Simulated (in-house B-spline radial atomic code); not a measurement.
Whole-atom quantities along the 1-electron series, configuration 1s1. Breit and QED terms are first order and not part of the total energy; the density at the nucleus is averaged over the nuclear charge. Computed with a B-spline radial code for spherical atoms: Dirac-Hartree-Fock, average of the configuration, finite nuclei.

For ions that NIST doesn't list, the configuration is carried over from the isoelectronic series.

| ion | Z | E/Z² (Eh) | Σ<r²> (bohr²) | n(0)/Z³ (bohr⁻³) | Lamb diamagnetic shielding (ppm) | vacuum polarisation (eV) | Dirac less non-relativistic energy (Eh) |
| --- | --- | --- | --- | --- | --- | --- | --- |
| Ds109+ | 110 | -0.62228 | 0.00014688 | 6.9535 | 3179.94 | -263.79 | -1479.53 |
| Rg110+ | 111 | -0.6258 | 0.00014226 | 7.3617 | 3253.42 | -280.77 | -1549.94 |
| Cn111+ | 112 | -0.62941 | 0.00013776 | 7.7757 | 3329.29 | -298.78 | -1623.31 |
| Fl113+ | 114 | -0.63698 | 0.0001291 | 8.6973 | 3489.8 | -338.66 | -1780.22 |
| Mc114+ | 115 | -0.64097 | 0.00012492 | 9.2294 | 3575.14 | -360.88 | -1864.29 |
| Lv115+ | 116 | -0.64506 | 0.00012086 | 9.7694 | 3663.39 | -384.46 | -1951.91 |
| Ts116+ | 117 | -0.6493 | 0.00011688 | 10.368 | 3755.58 | -409.88 | -2043.75 |
| Og117+ | 118 | -0.65368 | 0.00011301 | 11.011 | 3851.6 | -437.12 | -2139.84 |

**Question.** With what power of Z does the column «Dirac less non-relativistic energy (Eh)» change over this range?

**Answer.** A fit of the logarithm of its size against log Z from Z = 110 to 118 has slope 5.25. An unscreened hydrogenic electron would give 4 at low Z; screening makes the apparent power larger near the neutral end, and relativity raises it again at high Z.

Cost: 16 timed runs behind this took 0.01 to 0.16 s of wall time each (median 0.04 s), on one thread (processor not recorded).
